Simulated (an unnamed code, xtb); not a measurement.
GFN2-xTB against PBE0-D3(BJ) for Sb2Br2, multiplicity 1. Each level is taken at its own relaxed geometries (xtb for GFN2-xTB; the unnamed code for the rest; where no basis is named, def2-TZVP with def2 ECPs; DFT functionals carry a dispersion term only where D3 is named).

The structure compared is the lowest at PBE0-D3(BJ) among those that both levels reach and that pass the checks made (modes over 15 cm⁻¹, clear bonding, no singlet with degenerate open orbitals and, where defined, T1 under 0.022 for singlets or 0.03 for open shells and <S²> within 0.1 of the pure value). Its geometry at PBE0-D3(BJ):

```xyz
4

Sb     0.3778     0.0000    -1.2571
Sb    -0.3778     0.0000     1.2571
Br    -1.9911     0.0000    -2.1296
Br     1.9911     0.0000     2.1296
```
Charge 0, spin multiplicity 1.

```json
[
 {"quantity": "a cis-bent chain Br–Sb–Sb–Br (C2v) above a trans-bent chain Br–Sb–Sb–Br (C2h) [sorted bond angles differing by up to 10°; Br–Sb–Sb–Br torsions 0° against 180°] (kcal/mol)", "GFN2-xTB": "7.4", "PBE0-D3(BJ)": "2.9", "GFN2-xTB − PBE0-D3(BJ)": "+4.5"},
 {"quantity": "mean Br–Sb bond (Å)", "GFN2-xTB": "2.570", "PBE0-D3(BJ)": "2.524", "GFN2-xTB − PBE0-D3(BJ)": "+0.045"},
 {"quantity": "mean Sb–Sb bond (Å)", "GFN2-xTB": "2.714", "PBE0-D3(BJ)": "2.625", "GFN2-xTB − PBE0-D3(BJ)": "+0.089"},
 {"quantity": "highest mode (cm⁻¹)", "GFN2-xTB": "219", "PBE0-D3(BJ)": "248", "GFN2-xTB − PBE0-D3(BJ)": "-29"},
 {"quantity": "harmonic zero-point energy (kcal/mol)", "GFN2-xTB": "1.13", "PBE0-D3(BJ)": "1.28", "GFN2-xTB − PBE0-D3(BJ)": "-0.15"}
]
```

From some starts the two end differently, for example:
- both ligands on one centre, atom Sb1: GFN2-xTB gives network as at the start; three-dimensional, 3 bonds (2 Br with 1 neighbour, 1 Sb with 1 neighbour, 1 Sb with 3 neighbours) [Br][Sb]([Br])[Sb] (C1 minimum, after following an imaginary mode); PBE0-D3(BJ) gives network as at the start; planar, 3 bonds (2 Br with 1 neighbour, 1 Sb with 1 neighbour, 1 Sb with 3 neighbours) [Br][Sb]([Br])[Sb] (C2v minimum, +37.7 kcal/mol above the structure compared).
- twisted: GFN2-xTB gives network as at the start; a trans-bent chain Br–Sb–Sb–Br (C2h minimum); PBE0-D3(BJ) gives network as at the start; a cis-bent chain Br–Sb–Sb–Br (C2v minimum, +2.9 kcal/mol above the structure compared). PBE0-D3(BJ) reaches the first structure from another start.

Energy differences are electronic, without zero-point terms. The ab initio and DFT runs are restricted. Only some starts were tried; other isomers or loose complexes may lie lower. These singlets are restricted; the higher structures may have open shells. Modes are matched by rank, not by symmetry. 

PBE0-D3(BJ) is itself an approximate functional, so these are differences between two approximations. Differences are taken before rounding.
Spin–orbit coupling is left out, which matters for heavy atoms.
Bonds are judged by distance (1.2 times the sum of covalent radii, 1.32 for bridging hydrogen, 1.5 where pieces are held stiffly; atoms across a flat four-ring of two O, N, S or halogen bridges, and doubly bridged s-block atoms, are not joined).
